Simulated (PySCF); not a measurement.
Structure with atom numbers: `[CH3:1][CH2:2][S:3][AlH:4][CH3:5]`. Each H is labelled by its parent atom.

Geometry: PBE0-D3(BJ)/def2-SVP; GIAO absolute shieldings from PySCF 2.14.0 with density-fitted response routines, gas phase, non-relativistic, averaged over equivalent atoms.

At B3LYP/pcSseg-1 (144 basis functions, 18 s wall time on 1 thread of an Arm Neoverse V1, shared host):
```
 atoms  σ (ppm)
    C2    149.4
    C1    153.8
    C5    189.2
    S3    475.6
   Al4    274.6
H(Al4)    26.14
 H(C2)    28.72
 H(C1)    30.17
 H(C5)    31.53
```

Estimate the result of repeating the calculation with wB97X-D/pcSseg-1.

## Answers


```csv
atoms,σ at wB97X-D/pcSseg-1,change
C2,157.9,+8.5
C1,160.0,+6.2
C5,194.4,+5.2
S3,525.8,+50.2
Al4,289.1,+14.5
H(Al4),26.22,+0.08
H(C2),28.86,+0.14
H(C1),30.19,+0.02
H(C5),31.52,-0.01
```

The largest change is at S3 (sulfur bonded to C, Al). Cost: 144 basis functions, 24 s wall time on 1 thread of an Arm Neoverse N1, shared host. The order of the carbon signals is the same at both levels.
